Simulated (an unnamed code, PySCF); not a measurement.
This singlet lies 1.85 eV below the relaxed triplet at the level frozen-core CCSD(T)/cc-pVTZ // PBE0-D3(BJ)/def2-TZVP (unnamed code).

These are PBE0-D3(BJ)/def2-TZVP (PySCF 2.14.0) values and carry that method's errors.

```python
import json, numpy as np
from pyscf import gto, dft
from fastk import lowrank_exchange
atoms = """
N     -0.837577     0.007826     0.438733
C      0.015531    -0.978138     0.322267
S      1.609267    -0.598458    -0.073854
H     -1.795819    -0.195729     0.674930
H     -0.612307     0.993749     0.306677
H      1.620908     0.770752    -0.191720
"""
def scf(charge, spin, dm0=None):
    mol = gto.M(atom=atoms, basis='def2-tzvp', ecp={}, charge=charge, spin=spin, verbose=4, max_memory=1680)
    mf = dft.KS(mol, xc='pbe0').density_fit(auxbasis="def2-universal-jkfit")
    mf.disp = 'd3bj'
    mf.grids.level = 3
    mf.conv_tol = 1e-8
    mf.max_cycle = 60
    mf.kernel(dm0)
    if not mf.converged:
        mf = mf.newton().run(mf.mo_coeff, mf.mo_occ).undo_soscf()
    return mf
mf = scf(0, 0)
lowrank_exchange(mf)  # same exchange matrices as the stock routine, built faster for response steps
e, occ = np.ravel(mf.mo_energy), np.ravel(mf.mo_occ)
ev = 27.211386245988
occupied, empty = np.sort(e[occ > 0]) * ev, np.sort(e[occ == 0]) * ev
print("highest occupied levels (eV):", np.round(occupied[-6:], 3))
print("lowest empty levels (eV):", np.round(empty[:6], 3))
res = dict(converged=bool(mf.converged), energy=mf.e_tot, dispersion=float(mf.get_dispersion()) if mf.do_disp() else 0.0, nlc=bool(mf.do_nlc()), nao=mf.mol.nao, cycles=mf.cycles,
           occupied=occupied[-8:].tolist(), empty=empty[:8].tolist(), dipole=mf.dip_moment().tolist(), s2=float(mf.spin_square()[0]),
           mulliken=mf.mulliken_pop(verbose=3)[1].tolist(), meta_lowdin=mf.mulliken_meta(verbose=3)[1].tolist())
mf.grids = dft.gen_grid.Grids(mf.mol).set(level=1).build()  # coarser grid for the response steps
res["stable_to_uks"] = bool(mf.stability(internal=False, external=True, return_status=True)[3])
json.dump(res, open("result.json", "w"))
```

Output (fastk is a local helper that only speeds up exchange builds; the second block of atomic charges is the meta-Löwdin one):

```
nuclear repulsion = 95.6131836069289
number of shells = 47
number of NR pGTOs = 179
number of NR cGTOs = 117
basis = def2-tzvp
ecp = {}

******** <class 'pyscf.df.df_jk.DFRKS'> ********
method = DFRKS
initial guess = minao
damping factor = 0
level_shift factor = 0
DIIS = <class 'pyscf.scf.diis.CDIIS'>
diis_start_cycle = 1
diis_space = 8
diis_damp = 0
SCF conv_tol = 1e-08
SCF conv_tol_grad = None
SCF max_cycles = 60
direct_scf = False
XC library pyscf.dft.libxc version 7.1.2
    S. Lehtola, C. Steigemann, M. J. T. Oliveira, and M. A. L. Marques,  SoftwareX 7, 1–5 (2018)
XC functionals = pbe0
    C. Adamo and V. Barone,  J. Chem. Phys. 110, 6158 (1999)
    M. Ernzerhof and G. E. Scuseria,  J. Chem. Phys. 110, 5029 (1999)
radial grids:
    Treutler-Ahlrichs [JCP 102, 346 (1995); DOI:10.1063/1.469408] (M4) radial grids

becke partition: Becke, JCP 88, 2547 (1988); DOI:10.1063/1.454033
grids dens level: 3
symmetrized grids: False
small_rho_cutoff = 0
Initial guess from minao.
tot grids = 76328
******** <class 'pyscf.df.df.DF'> ********
auxbasis = def2-universal-jkfit
Calc dispersion correction with DFTD3.
Parameters: xc=pbe0, version=d3bj, atm=False
init E= -492.92459438163
  HOMO = -0.248840574449989  LUMO = -0.0744667844669138  gap/eV = 4.74495
cycle= 1 E= -492.573987140323  delta_E= 0.351  |g|= 0.252  |ddm|=  1.9
  HOMO = -0.192114107141919  LUMO = 0.0153580642605334  gap/eV = 5.64561
cycle= 2 E= -492.572915062398  delta_E= 0.00107  |g|= 0.272  |ddm|= 0.725
  HOMO = -0.242047413790615  LUMO = -0.0192926109050688  gap/eV = 6.06147
cycle= 3 E= -492.594108967412  delta_E= -0.0212  |g|= 0.0657  |ddm|= 0.411
  HOMO = -0.234366726118544  LUMO = -0.0136968854092804  gap/eV = 6.00473
cycle= 4 E= -492.595081333814  delta_E= -0.000972  |g|= 0.0265  |ddm|= 0.0669
  HOMO = -0.236676352898698  LUMO = -0.0143568163161916  gap/eV = 6.04962
cycle= 5 E= -492.595244948057  delta_E= -0.000164  |g|= 0.00265  |ddm|= 0.0233
  HOMO = -0.23661116764147  LUMO = -0.0142574202543459  gap/eV = 6.05055
cycle= 6 E= -492.59524647282  delta_E= -1.52e-06  |g|= 0.000715  |ddm|= 0.00341
  HOMO = -0.236642151985116  LUMO = -0.0142808584239121  gap/eV = 6.05076
cycle= 7 E= -492.595246618162  delta_E= -1.45e-07  |g|= 0.00018  |ddm|= 0.000992
  HOMO = -0.236635892337539  LUMO = -0.0142725500026195  gap/eV = 6.05081
cycle= 8 E= -492.595246624227  delta_E= -6.07e-09  |g|= 0.000124  |ddm|= 0.000281
  HOMO = -0.23663808307451  LUMO = -0.0142759648075658  gap/eV = 6.05078
cycle= 9 E= -492.595246628026  delta_E= -3.8e-09  |g|= 1.79e-05  |ddm|= 9.42e-05
  HOMO = -0.236641553235685  LUMO = -0.0142770510578154  gap/eV = 6.05085
Extra cycle  E= -492.595246627955  delta_E= 7.19e-11  |g|= 2.73e-05  |ddm|= 4.02e-05
converged SCF energy = -492.595246627955
highest occupied levels (eV): [-15.446 -13.475 -10.788  -9.761  -7.638  -6.439]
lowest empty levels (eV): [-0.388  0.471  1.018  1.945  2.739  4.205]
Calc dispersion correction with DFTD3.
Parameters: xc=pbe0, version=d3bj, atm=False
Dipole moment(X, Y, Z, Debye): -1.56773,  3.25920,  0.09299
 ** Mulliken atomic charges  **
charge of    0N =     -0.35229
charge of    1C =     -0.10362
charge of    2S =     -0.09494
charge of    3H =      0.26900
charge of    4H =      0.20316
charge of    5H =      0.07869
 ** Mulliken atomic charges  **
charge of    0N =     -0.30466
charge of    1C =     -0.28740
charge of    2S =      0.09188
charge of    3H =      0.26603
charge of    4H =      0.20946
charge of    5H =      0.02470
tot grids = 24032
rhf_real2complex: lowest eigs of H = [0.13237523 0.20030053 0.2031361 ]
<class 'pyscf.df.df_jk.DFRKS'> wavefunction is stable in the real -> complex stability analysis
rhf_external: lowest eigs of H = [0.06901267 0.14600283 0.16622558]
<class 'pyscf.df.df_jk.DFRKS'> wavefunction is stable in the RHF/RKS -> UHF/UKS stability analysis
```

Cost: around 16 core-seconds (rough).
